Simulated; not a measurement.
Level of theory: the program with PBE0-D3(BJ)/def2-TZVP. No frequencies were computed at this level.

Input:
```yaml
crystal:
  periodic: [false, false, false]
  atoms:
    - { symbol: C, position_ang: [-0.986488, -0.230253, -0.016325] }
    - { symbol: C, position_ang: [0.320355, 0.46035, 0.252535] }
    - { symbol: C, position_ang: [1.475608, 0.047278, -0.166124] }
    - { symbol: S, position_ang: [2.864786, -0.451848, -0.671056] }
    - { symbol: H, position_ang: [-1.460688, -0.507296, 0.924625] }
    - { symbol: H, position_ang: [-0.831333, -1.125796, -0.61119] }
    - { symbol: H, position_ang: [-1.657328, 0.439986, -0.552757] }
    - { symbol: H, position_ang: [0.275091, 1.367579, 0.840291] }
basis:
  gaussian: { orbitals: def2-tzvp }
hamiltonian:
  xc: pbe0
  dispersion: d3bj
relax:
  max_steps: 150
```

Output:

```
Functional definition: PBE0
987 factors; their error is unknown
mean field evaluation 1: about -13992.0105 eV, gradient 7.0e1 eV
mean field evaluation 2: about -13964.1779 eV, gradient 1.2e2 eV
mean field evaluation 4: about -14003.7085 eV, gradient 1.1e1 eV
mean field evaluation 8: about -14004.0292 eV, gradient 2.3e-1 eV
mean field evaluation 16: about -14004.0502 eV, gradient 2.1e-4 eV
mean field -14004.05019960 eV, -514.6393525491 hartree, gradient 3.0e-5 eV, S^2 0.000000; 0 other end points of the search recorded, 0 dependent functions left out
reference -14004.05022602 eV, -514.6393535201 hartree; 19, 19 occupied and 135, 135 virtual orbitals, 987 factors
relax step   1: F+E_penalty+E_count = -14004.18336599 eV  Δ(F+E_penalty+E_count) = +0.000e0 eV  max|allowed force component| = 6.104e-1 eV/Å  Δτ_max = 0.0000 Å  (29 SCF iters, accepted)
these checks for a lower state are left out or cut short: starts, cluster_reference, orbital_swaps, neighbouring_geometries, increment
987 factors; their error is unknown
mean field -14004.05717959 eV, -514.6396090589 hartree, gradient 1.5e-5 eV, S^2 0.000000; 0 other end points of the search recorded, 0 dependent functions left out
reference -14004.05720606 eV, -514.6396100320 hartree; 19, 19 occupied and 135, 135 virtual orbitals, 987 factors
relax step   2: F+E_penalty+E_count = -14004.19024453 eV  Δ(F+E_penalty+E_count) = -6.879e-3 eV  max|allowed force component| = 2.998e-1 eV/Å  Δτ_max = 0.0184 Å  (34 SCF iters, accepted)
these checks for a lower state are left out or cut short: starts, cluster_reference, orbital_swaps, neighbouring_geometries, increment
987 factors; their error is unknown
mean field evaluation 32: about -14004.0591 eV, gradient 1.5e-5 eV
mean field -14004.05914684 eV, -514.6396813541 hartree, gradient 1.5e-5 eV, S^2 0.000000; 0 other end points of the search recorded, 0 dependent functions left out
reference -14004.05917334 eV, -514.6396823281 hartree; 19, 19 occupied and 135, 135 virtual orbitals, 987 factors
relax step   3: F+E_penalty+E_count = -14004.19233944 eV  Δ(F+E_penalty+E_count) = -2.095e-3 eV  max|allowed force component| = 2.893e-2 eV/Å  Δτ_max = 0.0172 Å  (35 SCF iters, accepted)
these checks for a lower state are left out or cut short: starts, cluster_reference, orbital_swaps, neighbouring_geometries, increment
987 factors; their error is unknown
mean field -14004.05919825 eV, -514.6396832435 hartree, gradient 1.4e-5 eV, S^2 0.000000; 0 other end points of the search recorded, 0 dependent functions left out
reference -14004.05922475 eV, -514.6396842174 hartree; 19, 19 occupied and 135, 135 virtual orbitals, 987 factors
relax step   4: F+E_penalty+E_count = -14004.19239999 eV  Δ(F+E_penalty+E_count) = -6.056e-5 eV  max|allowed force component| = 1.286e-2 eV/Å  Δτ_max = 0.0020 Å  (35 SCF iters, accepted)
these checks for a lower state are left out or cut short: starts, cluster_reference, orbital_swaps, neighbouring_geometries, increment
987 factors; their error is unknown
mean field -14004.05921653 eV, -514.6396839151 hartree, gradient 1.4e-5 eV, S^2 0.000000; 0 other end points of the search recorded, 0 dependent functions left out
reference -14004.05924303 eV, -514.6396848889 hartree; 19, 19 occupied and 135, 135 virtual orbitals, 987 factors
relax step   5: F+E_penalty+E_count = -14004.19240862 eV  Δ(F+E_penalty+E_count) = -8.625e-6 eV  max|allowed force component| = 1.926e-3 eV/Å  Δτ_max = 0.0008 Å  (35 SCF iters, accepted)
987 factors; their error is unknown
mean field evaluation 64: about -14004.0592 eV, gradient 4.6e-2 eV
mean field -14004.05921653 eV, -514.6396839151 hartree, gradient 1.4e-5 eV, S^2 0.000000; 1 other end points of the search recorded, 0 dependent functions left out
reference -14004.05924303 eV, -514.6396848889 hartree; 19, 19 occupied and 135, 135 virtual orbitals, 987 factors
Total energy: -14004.19243512 eV, -514.6445796080 hartree
Atom 0 at    -0.983936    -0.229376    -0.016111 Å, force     0.000433     0.000236    -0.000201 eV/Å
Atom 1 at     0.314736     0.468703     0.258557 Å, force     0.001926    -0.001905    -0.000812 eV/Å
Atom 2 at     1.476252     0.051751    -0.163355 Å, force    -0.000538     0.001237     0.000832 eV/Å
Atom 3 at     2.855409    -0.455177    -0.671908 Å, force    -0.000339     0.000086     0.000025 eV/Å
Atom 4 at    -1.472407    -0.519378     0.918209 Å, force    -0.000032     0.000254    -0.000355 eV/Å
Atom 5 at    -0.828475    -1.127822    -0.612869 Å, force    -0.001170    -0.000416    -0.000133 eV/Å
Atom 6 at    -1.669051     0.427674    -0.558845 Å, force    -0.000080    -0.000298     0.000356 eV/Å
Atom 7 at     0.307475     1.383625     0.846321 Å, force    -0.000200     0.000805     0.000287 eV/Å
Dipole moment:    -0.328988     0.072535     0.090339 e Å
```

Cost: around 30 core-seconds (rough).
